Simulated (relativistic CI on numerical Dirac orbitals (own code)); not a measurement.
## Electric-dipole transitions in Pa7+

Method of calculation: Dirac-Coulomb-Breit CI, orbitals from a KLI potential per configuration, model QED, unscaled Slater integrals (own radial code, finite nucleus).

Configurations in the expansion (outside the closed core [Xe] 4f14 5d10): 6s2 6p4, 6s 6p5, 6s2 6p3 5f, 6s2 6p3 6d, 6p6, 6s2 6p3 6f, 6s 6p4 6d, 6s2 6p2 5f 6d, 6s2 6p3 7s, 6s2 6p2 5f 7s, 6s 6p4 5f, 6s 6p3 5f2, 6s2 6p3 6g, 6s2 6p2 6d2, 6s2 6p 5f 6d2, 6s2 6p 6d3, 6s2 6p 6d2 6f, 6s 6p2 6d3, 6s2 6p 6d2 7s. Double excitations out of closed p, d and f shells are left out; levels of such configurations are missing from the list, as are those of other unlisted configurations, and high levels can miss mixing partners. These lack a partner that the ground configuration has and come out too high: 6s 6p4 5f, 6s2 6p3 6g.

```tsv
λ vac (nm)	Lower	Upper	A (s⁻¹)	E lower (cm⁻¹)	E upper (cm⁻¹)
28.902	6s2 6p4 3P_2 [1]	6s2 6p3 6d 3P°_1 [98]	2.73e+10	0	346000
29.595	6s2 6p4 3P_2 [1]	6s 6p4 5f 3D°_1 [92]	3.42e+10	0	337892
29.642	6s2 6p4 3P_2 [1]	6s2 6p3 6d 3D°_2 [91]	3.05e+10	0	337362
30.329	6s2 6p4 1S_0 [2]	6s2 6p3 6d 3D°_1 [102]	6.51e+10	18852	348569
30.374	6s2 6p4 3P_2 [1]	6s2 6p2 5f 6d 3D°_3 [86]	1.02e+10	0	329231
30.426	6s2 6p4 3P_2 [1]	6s2 6p3 6d 3D°_2 [85]	5.33e+10	0	328664
30.664	6s2 6p4 3P_2 [1]	6s2 6p3 6d 3D°_2 [81]	1.72e+10	0	326119
30.846	6s2 6p4 1D_2 [4]	6s2 6p3 6d 1F°_3 [185]	3.08e+10	87618	411813
30.876	6s2 6p4 3P_2 [1]	6s2 6p3 6d 3D°_3 [79]	6.46e+10	0	323879
31.069	6s2 6p4 1D_2 [4]	6s2 6p2 5f 6d 3P°_2 [180]	1.92e+10	87618	409485
31.155	6s2 6p4 3P_2 [1]	6s2 6p3 6d 3S°_1 [74]	4.85e+10	0	320976
31.425	6s2 6p4 3P_2 [1]	6s2 6p2 5f 6d 3G°_3 [72]	1.10e+10	0	318213
33.325	6s2 6p4 3P_1 [3]	6s2 6p3 7s 3S°_1 [127]	3.69e+10	80937	381011
33.466	6s2 6p4 1D_2 [4]	6s2 6p3 7s 1D°_2 [131]	3.19e+10	87618	386429
33.890	6s2 6p4 3P_2 [1]	6s2 6p3 7s 3P°_2 [56]	1.01e+10	0	295069
34.084	6s2 6p4 1D_2 [4]	6s2 6p3 7s 3S°_1 [127]	2.71e+10	87618	381011
34.776	6s2 6p3 5f 3G_5 [9]	6s2 6p2 5f 7s 3F°_4 [177]	1.52e+10	120467	408021
36.498	6s2 6p4 3P_1 [3]	6s2 6p3 6d 3P°_2 [106]	3.90e+10	80937	354923
37.410	6s2 6p4 1D_2 [4]	6s2 6p3 6d 3P°_2 [106]	1.93e+10	87618	354923
37.569	6s2 6p4 3P_1 [3]	6s 6p4 5f 5F°_2 [100]	1.30e+10	80937	347117
37.727	6s2 6p4 3P_1 [3]	6s2 6p3 6d 3P°_1 [98]	1.70e+10	80937	346000
38.333	6s2 6p4 1D_2 [4]	6s2 6p3 6d 1F°_3 [101]	7.66e+09	87618	348487
39.295	6s2 6p4 1D_2 [4]	6s2 6p3 6d 1F°_3 [95]	1.65e+10	87618	342101
39.676	6s2 6p4 3P_2 [1]	6s 6p5 3P°_2 [46]	1.20e+10	0	252045
40.424	6s2 6p4 3P_2 [1]	6s2 6p3 6d 3D°_3 [45]	2.48e+10	0	247377
40.977	6s2 6p3 5f 3F_4 [11]	6s 6p4 5f 3G°_5 [122]	9.35e+09	129574	373615
41.889	6s2 6p3 5f 3G_3 [5]	6s2 6p2 5f 6d 5H°_4 [99]	6.81e+09	107691	346420
42.030	6s2 6p3 5f 5F_4 [6]	6s2 6p2 5f 6d 3G°_5 [103]	1.34e+10	112813	350740
42.695	6s2 6p3 5f 3G_5 [9]	6s 6p4 5f 5G°_6 [105]	1.66e+10	120467	354688
43.072	6s2 6p3 5f 5F_2 [7]	6s2 6p3 6d 1F°_3 [101]	1.08e+10	116321	348487
```

Terms are leading LS components. Brackets give the number of a level in order of energy, since labels repeat. The list gives strong lines, with weight on those to low levels, without lines whose two gauges differ by over a factor of 2.5, among the lowest 200 of 2851 levels, so that lines to higher ones, which can be the strongest, are missing. Levels whose partners in the same complex of configurations lie outside the list can be far off, and so can their lines. Rates are taken at the computed energies, electric ones in the length gauge.

At this charge configurations can still be misplaced by up to about 7 % of their energy. Levels and lines within the n = 5 or 6 shells can be off by up to 10 % or somewhat more, and those that change n by about 2 %, since core polarisation is missing. Levels that differ in their count of f electrons can be misplaced by several ten thousand cm⁻¹, since the correlation energy of f electrons is missing or only estimated; rates across such gaps can be off by orders of magnitude.

LS names give the leading component of a level, which can be under half, so a name can repeat, a term be missing and a line seem to break the LS rules.

Run time: the run behind this took 5.5 s of wall time on one thread of AMD EPYC 7R43 (Zen 3). The host was shared with other jobs, which can slow a run.
